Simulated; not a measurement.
Compare A (`O=C([SiH3])O[SiH3]`) with its isomer B (`C1O[SiH2]O[SiH2]1`).

Program: an electronic-structure code. Geometries: PBE0-D4/def2-TZVP. ΔE: electronic, gas phase. CCSD(T)/CBS adds triple-zeta CCSD(T) − MP2 to the extrapolated MP2 energy (def2 sets, frozen cores). DFT in def2-TZVPP. B3LYP here is the variant with VWN-RPA as its local correlation; programs differ in this.

Task: Which is lower in electronic energy at CCSD(T)/CBS, and by how much? (Estimate.)

Result: the program gave: B, by 249.9 kJ/mol.

Task: Give E(B) − E(A) in kJ/mol with PBE0-D4, B2PLYP, ωB97M-V, CCSD(T)/def2-TZVPP, MP2/def2-TZVPP, B3LYP-D4, CCSD/def2-TZVPP. (Estimate.)

Result: the program gave: PBE0-D4 -237.4, B2PLYP -232.9, ωB97M-V -242.3, CCSD(T)/def2-TZVPP -239.1, MP2/def2-TZVPP -251.8, B3LYP-D4 -227.5, CCSD/def2-TZVPP -245.8. None reverses the order clearly.

Largest T1 diagnostic: 0.016.

From PBE to PBE0 (25 % exact exchange), in def2-TZVPP and without D4, E(B) − E(A) moves by −25.7 kJ/mol. The D4 term adds −5.2 kJ/mol with B3LYP and −2.5 kJ/mol with PBE0; it sums over pairs of atoms, weighted by their polarisabilities, and B3LYP, whose exchange is more repulsive, gets the larger term.

Wall times of runs on species here (11 atoms): PBE0-D4/def2-TZVPP single point (2 runs), 2.9 to 3.4 s each; PBE0-D4/def2-TZVP vibrational analysis, 2.5 min. They ran on 4 threads of Arm Neoverse V1 or Intel Xeon Platinum 8488C (where recorded). Some hosts were shared with other jobs. The program was a development build.
